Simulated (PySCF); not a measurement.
Correlation energy of Sg⁹⁵⁺ (seaborgium, charge +95)

[Ne] 3s1, 2S determinant. Computed with PySCF 2.14 in an even-tempered Gaussian basis (16 s from 41 bohr⁻², ratio 2.5; 13 p from 53 bohr⁻², ratio 2.5; 4 d from 190 bohr⁻², ratio 2.7; 4 f from 280 bohr⁻², ratio 2.7), with the spin-free X2C one-electron Hamiltonian (Gaussian nucleus). Frozen: 1s2; 9 electrons correlated; the 18 highest virtual orbitals of each spin left out.

```csv
level,correlation energy (mhartree)
CCSD,-419.21
(T),-0.03
CCSD(T),-419.24
```

Diagnostics: T1 = 1.8e-05, D1 = 0.0001, largest double amplitude 0.001.

Cost of the coupled-cluster step: about 17 core-seconds, for 9 correlated electrons.

At this charge the one-electron X2C treatment keeps the bare 1/r₁₂, with no two-electron picture change or Breit term. The effect here is smaller than on the frozen 1s shell; and a scalar Hamiltonian misses the large spin-orbit splitting of the p shells, which matters for ns² → np² pairs.
